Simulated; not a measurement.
Fl, 114 electrons, occupied as [Rn] 5f14 6d10 7s2 7p1 7d1 (a chosen configuration; the ground configuration is not known).

Calculated with a radial shooting solver on a logarithmic mesh with Libxc functionals: Dirac Kohn-Sham, AM05, spin-unpolarised, spherical densities, finite nucleus; open shells fill j = l - 1/2 first; Fermi nuclear charge, rms radius 6.1 fm (estimated from 0.836 A^(1/3) + 0.57 fm).

Energy parts (eV):
| part | energy |
|---|---|
| total | -1353047.90 |
| kinetic | 1971512.79 |
| electron-nucleus | -3784242.81 |
| Hartree | 478917.62 |
| exchange-correlation | -19235.49 |

Orbitals (lengths in bohr, moments of r in powers of bohr; <r^-3> diverges for s and p1/2; r(max) is where P^2 peaks):
orbital  occ.  eigenvalue (eV)   <1/r>    r(max)  <r^-3>       <r^4>  small-component weight
1s1/2       2        -200789.4   194.6  0.005026       -   5.578e-08                2.15e-01
2s1/2       2        -41161.69   52.53   0.03344       -   6.586e-06                5.34e-02
2p1/2       2        -40216.30   53.58   0.02145       -   3.365e-06                5.43e-02
2p3/2       4        -28217.90   29.37   0.03386   79400  0.00001082                4.03e-02
3s1/2       2        -11076.57   18.28   0.09667       -   0.0002389                1.88e-02
3p1/2       2        -10590.49   18.44   0.08755       -   0.0001903                1.90e-02
3p3/2       4        -7681.040   12.00    0.1115   21770   0.0004406                1.48e-02
3d3/2       4        -6895.372   11.90   0.08411    3953   0.0002637                1.47e-02
3d5/2       6        -6409.687   10.98   0.08991    2585   0.0003247                1.38e-02
4s1/2       2        -3193.402   7.749    0.2143       -    0.004479                7.37e-03
4p1/2       2        -2950.287   7.707    0.2082       -    0.004269                7.32e-03
4p3/2       4        -2116.394   5.518    0.2519    6434    0.008758                5.70e-03
4d3/2       4        -1732.965   5.354    0.2378    1148    0.008228                5.47e-03
4d5/2       6        -1600.994   5.025    0.2489   722.0    0.009743                5.15e-03
4f5/2       6        -1098.114   4.816    0.2027   197.7    0.007847                4.80e-03
4f7/2       8        -1059.045   4.693    0.2074   178.3    0.008486                4.66e-03
5s1/2       2        -846.1626   3.585    0.4258       -     0.06391                2.83e-03
5p1/2       2        -735.5343   3.494    0.4284       -     0.06892                2.73e-03
5p3/2       4        -492.8737   2.644    0.5101    1865      0.1401                2.06e-03
5d3/2       4        -330.5188   2.444    0.5255   302.4      0.1820                1.82e-03
5d5/2       6        -296.6236   2.307    0.5481   186.0      0.2174                1.69e-03
6s1/2       2        -163.8241   1.606    0.8379       -       1.066                8.65e-04
6p1/2       2        -122.7597   1.498    0.8752       -       1.387                7.70e-04
5f5/2       6        -103.9929   1.949    0.5842   38.64      0.4356                1.26e-03
5f7/2       8         -96.6095   1.898    0.5964   34.22      0.4803                1.21e-03
6p3/2       4         -70.0256   1.133     1.067   378.7       3.364                5.10e-04
6d3/2       4         -22.7014  0.8778     1.257   40.58       10.40                3.12e-04
6d5/2       6         -18.3499  0.8115     1.333   23.12       14.27                2.70e-04
7s1/2       2         -18.3336  0.6019     1.890       -       40.46                1.47e-04
7p1/2       1          -9.4686  0.4942     2.182       -       93.87                9.71e-05
7p3/2       0          -4.6630  0.3498     2.920   29.48       384.5                4.84e-05
7d3/2       1          -0.7093  0.1178     9.109  0.2103       20680                3.22e-06
7d5/2       0          -0.6861  0.1139     9.245  0.1308       22310                3.01e-06

The highest occupied level is 7d3/2 at -0.709 eV. The configuration is held as typed, so some empty levels lie below it. The electron density at the nucleus is 4.182e+07 e/bohr^3.

The run behind this took 0.37 s of wall time on one thread (processor not recorded).
